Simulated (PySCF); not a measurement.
Species: C6H9FO2.
InChI=1S/C6H9FO2/c7-6(5-1-2-5)3-8-4-9-6/h5H,1-4H2/t6-/m0/s1

A linear-response calculation (PySCF, def2-SVPD basis, gas phase, vertical, core orbitals frozen in the response) gave these numbers; the functional is withheld.

Orbital energies (eV): HOMO-3 -11.20, HOMO-2 -10.62, HOMO-1 -10.42, HOMO -9.81, LUMO 2.34, LUMO+1 2.77, LUMO+2 2.84.

| state | E (eV) | f | main configurations (H = HOMO, L = LUMO) |
| --- | --- | --- | --- |
| S1 | 7.89 | 0.0095 | H→L (61%), H→L+1 (23%) |
| S2 | 8.50 | 0.0025 | H-1→L (25%), H-2→L (16%), H→L+1 (14%) |
| S3 | 8.64 | 0.0025 | H-1→L (30%), H→L+4 (23%), H-2→L (12%) |
| S4 | 8.75 | 0.014 | H→L+4 (22%), H-2→L (18%), H→L+3 (10%) |
| S5 | 8.77 | 0.0016 | H→L+5 (25%), H→L+1 (20%), H→L+2 (13%) |
| S6 | 8.84 | 0.030 | H→L+3 (36%), H→L+2 (23%), H→L+6 (12%) |

Triplets, Tamm–Dancoff:

```csv
state,E (eV),λ (nm),"main configurations (H = HOMO, L = LUMO)"
T1,7.78,159.4,"H→L (52%), H→L+1 (25%)"
T2,8.31,149.2,"H→L+4 (28%), H→L (22%)"
T3,8.41,147.4,"H-1→L (34%), H→L+4 (13%), H→L+3 (11%)"
T4,8.56,144.9,"H-2→L (34%), H-1→L (17%), H-2→L+1 (9%)"
```

Vertical ionisation energy by ΔSCF with the same functional: 10.15 eV. Mean static polarisability: 74.2 au.

Problem. Which of these was used?
A. PBE
B. B3LYP
C. HF
D. wB97X-D

Solution. D. wB97X-D is range-separated, 22% exact exchange at short range and 100% at long range (ω = 0.2 bohr⁻¹). In this run −ε(HOMO) = 9.81 eV differs from the ΔSCF value by -0.34 eV, and S1 differs from the orbital gap of 12.15 eV by -4.26 eV. The ratio −ε(HOMO)/IP is 0.97. Usual ranges for neutral molecules in this basis: 0.89 to 0.99 with wB97X-D, 0.5 to 0.7 with PBE, 0.67 to 0.83 with B3LYP; Hartree–Fock can't fall below 1, since the ion's relaxation only lowers the ΔSCF value.

Method used: PySCF, TDDFT wB97X-D/def2-SVPD, vertical, gas phase, core orbitals frozen in the response. Geometry: PBE0-D3(BJ)/def2-SVP, one conformer, isolated molecule.

Timing: the TDDFT wB97X-D/def2-SVPD run behind this (18 atoms in its input) took 13 min of wall time on one thread of Arm Neoverse N1, with a peak memory of 1.2 GiB. The host was shared with other jobs, which can slow a run.
